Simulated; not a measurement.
`N[SiH2]C(O)F` + `N[SiH](N)Cl` → `N[SiH2]N[SiH](N)Cl` + `OCF`  (ligand exchange at the Si–C bond)

Isolated molecules relaxed with PBE0-D4/def2-TZVP; ΔE leaves out vibrations. CCSD(T)/CBS adds triple-zeta CCSD(T) − MP2 to the extrapolated MP2 energy (def2 sets, frozen cores). Functionals use def2-TZVPP. Each species was taken in one conformer, which may not be the lowest.

| level | ΔE (kcal/mol) |
| --- | --- |
| PBE-D4 | -19.3 |
| PBE0-D4 | -21.4 |
| ωB97X-V | -21.5 |
| HF/def2-TZVPP | -25.7 |
| SCS-MP2/def2-TZVPP | -24.0 |
| HF/def2-QZVPP | -25.8 |
| SCS-MP2/def2-QZVPP | -23.8 |
| CCSD/CBS(def2) | -22.9 |

Problem. What does CCSD(T)/CBS give? (Estimate.)

Solution. The program gave: -22.5 kcal/mol. The listed levels differ from it by 3.2, 1.1, 1.0, -3.2, -1.5, -3.3, -1.3, -0.4 kcal/mol.

Largest T1 diagnostic among the species: 0.012.

In def2-TZVPP, CCSD(T) changes the Hartree–Fock value by +2.6 kcal/mol (the triples alone add +0.4 kcal/mol) and MP2 changes it by +1.6 kcal/mol. From PBE to PBE0 (25 % exact exchange), in def2-TZVPP and without D4, ΔE moves by −2.2 kcal/mol.

CCSD(T)/CBS has its own doubt, a few kJ/mol and more with outer-core shells, so smaller differences from it don't rank the levels.

Wall times of runs on species here (6 to 14 atoms): PBE-D4/def2-TZVPP single point (4 runs), 0.85 to 3.6 s each on 2 to 4 threads, plus one NVIDIA H100 GPU for one of the runs; PBE0-D4/def2-TZVP vibrational analysis (2 runs), 24 s to 2.4 min each on 2 threads. They ran on AMD EPYC 7R13 or Arm Neoverse V2 (where recorded). Some hosts and some GPUs were shared with other jobs. The program was a development build.
